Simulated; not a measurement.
CH5AsO2Si, SMILES `O[SiH]1CO[AsH]1`. The species carries charge 0 and has multiplicity 1. The structure was optimised at the PBE0-D4/def2-TZVP level. It is one conformer, not always the lowest.

```xyz
10

O    -1.251    0.213   -1.700
Si   -0.531   -0.414   -0.360
C     1.171    0.351   -0.049
O     0.855    1.243    1.030
As   -0.773    0.749    1.703
H    -2.028   -0.226   -2.047
H    -0.661   -1.901   -0.384
H     1.606    0.916   -0.880
H     1.908   -0.396    0.274
H    -0.296   -0.536    2.413
```

**Question.** What is the dipole moment at PBE/def2-TZVPP? (Estimate.)

**Answer.** Computed: 2.86 D, with components (-1.42, -2.12, -1.29) D in this frame, pointing from negative to positive charge.

**Question.** And with r2SCAN, B3LYP, ωB97M-V? (An estimate is asked.)

**Answer.** The calculation gave: r2SCAN 3.03 D, B3LYP 3.11 D, ωB97M-V 3.20 D.

**Question.** Give the Mulliken charges with PBE, r2SCAN, ωB97M-V in def2-TZVPP. (Best estimate.)

**Answer.** The calculation gave: 
```
atom    PBE  r2SCAN  ωB97M-V
  O1  -0.34   -0.41    -0.36
 Si2   0.31    0.43     0.39
  C3  -0.04    0.01    -0.11
  O4  -0.34   -0.40    -0.40
 As5   0.18    0.20     0.16
  H6   0.19    0.20     0.18
  H7  -0.09   -0.11    -0.05
  H8   0.08    0.06     0.11
  H9   0.08    0.05     0.11
 H10  -0.03   -0.04     0.00
```

B3LYP here is the variant with VWN-RPA as its local correlation; programs differ in this.

Wall-clock times of runs on this molecule (10 atoms): PBE0-D4/def2-TZVPP single point, 3.2 s; B97M-V/def2-TZVPP single point, 10 s; wB97M-V/def2-TZVPP single point, 12 s; PBE0-D4/def2-TZVP relaxation, 35 s; PBE0-D4/def2-TZVP vibrational analysis, 2.5 min. They ran on 4 threads of Arm Neoverse V2. The hosts were shared, and the program was a development build.
